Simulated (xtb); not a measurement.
xtb input:

```bash
xtb mol.xyz --gfnff --opt tight --chrg 0 --uhf 0
```
mol.xyz:
```
3

Pb     0.00287726     0.00331022     0.46954697
Cl     1.23637282     1.42415907    -1.15015183
Cl    -1.25025137    -1.44012601    -1.11472177
```

Task: Which total energy does the run end on?

Result: -0.08120 Eh (GFN-FF).
